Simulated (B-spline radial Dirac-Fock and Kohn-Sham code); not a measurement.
## Core and valence levels of Ds¹²⁺

System: the Ds¹²⁺ ion, [Rn] 5f12 (tabulated as the ground configuration, which this calculation does not bear out); nuclear rms radius 6.0522 fm (A = 282).

The run's input, task.json:

```json
{"items": [{
  "Z": 110,
  "q": 12,
  "cfg": [[1, 0, 2], [2, 0, 2], [2, 1, 6], [3, 0, 2], [3, 1, 6], [3, 2, 10], [4, 0, 2], [4, 1, 6], [4, 2, 10], [4, 3, 14], [5, 0, 2], [5, 1, 6], [5, 2, 10], [5, 3, 12], [6, 0, 2], [6, 1, 6]],
  "A": 282,
  "rrms": 6.0522,
  "do": ["binding"]
}]}
```

Launch: `python xray_run.py task.json out`

The computed values come from a radial B-spline solver: Dirac-Fock ΔSCF + Breit + QED. Electron correlation is not included. Energies are counted from the vacuum level. Subshells whose hole state is unreliable or did not converge are left out.

All terms are in eV, carry their sign (relaxation lowers the binding energy) and add up to the binding energy; ⟨r⟩ is the mean radius of the orbital in the initial state.

```csv
subshell,−ε (Koopmans),relaxation,Gaunt,retardation,QED,binding energy,⟨r⟩ (bohr)
K (1s),183442.6,-122.50,-1018.58,98.40,-494.42,181905.5,0.010
L1 (2s),37332.7,-70.52,-139.42,11.89,-93.13,37041.5,0.042
L2 (2p1/2),36275.9,-78.39,-229.92,16.98,-18.01,35966.6,0.033
L3 (2p3/2),26485.5,-66.85,-126.99,33.79,-13.84,26311.6,0.046
M1 (3s),10206.8,-39.28,-30.33,2.87,-21.06,10119.0,0.110
M2 (3p1/2),9706.0,-41.56,-48.39,2.73,-4.62,9614.1,0.102
M3 (3p3/2),7332.1,-35.34,-26.07,7.31,-4.10,7273.9,0.125
M4 (3d3/2),6562.7,-39.86,-20.55,2.19,1.20,6505.7,0.107
M5 (3d5/2),6150.0,-38.06,-14.63,2.37,0.30,6099.9,0.113
N1 (4s),3084.6,-18.08,-7.87,0.76,-5.93,3053.5,0.237
N2 (4p1/2),2842.1,-18.55,-12.54,0.65,-1.15,2810.5,0.233
N3 (4p3/2),2164.3,-15.34,-6.03,1.91,-1.07,2143.8,0.274
N4 (4d3/2),1788.1,-16.04,-3.96,0.35,0.38,1768.9,0.266
N5 (4d5/2),1675.9,-15.21,-2.45,0.42,0.15,1658.8,0.277
O1 (5s),954.7,-6.52,-2.08,0.18,-1.69,944.6,0.472
O2 (5p1/2),845.7,-6.34,-3.25,0.14,-0.28,835.9,0.481
O3 (5p3/2),655.1,-4.68,-1.40,0.50,-0.26,649.3,0.561
O4 (5d3/2),493.4,-4.22,-0.71,0.06,0.13,488.6,0.596
O5 (5d5/2),465.1,-3.84,-0.34,0.08,0.07,461.1,0.620
"O6,7 (5f)",270.3,-2.85,0.20,-0.05,0.10,267.7,0.722
P1 (6s),328.0,-1.05,-0.53,0.04,-0.45,326.0,0.942
P2 (6p1/2),284.0,-0.99,-0.78,0.02,-0.07,282.2,0.989
P3 (6p3/2),235.7,-0.57,-0.32,0.12,-0.05,234.8,1.152
```

For the deepest level, K (1s), the Breit terms make up -0.506 % of the binding energy, QED -0.272 % and orbital relaxation -0.067 %.

Going to the tabulated ground configuration of the next ion removes an electron from O6,7 (5f), computed at 267.7 eV. NIST lists 266 ± 3 eV as the ionisation energy of this species (theoretical), -1.69 eV from the computed value, within the stated uncertainty.
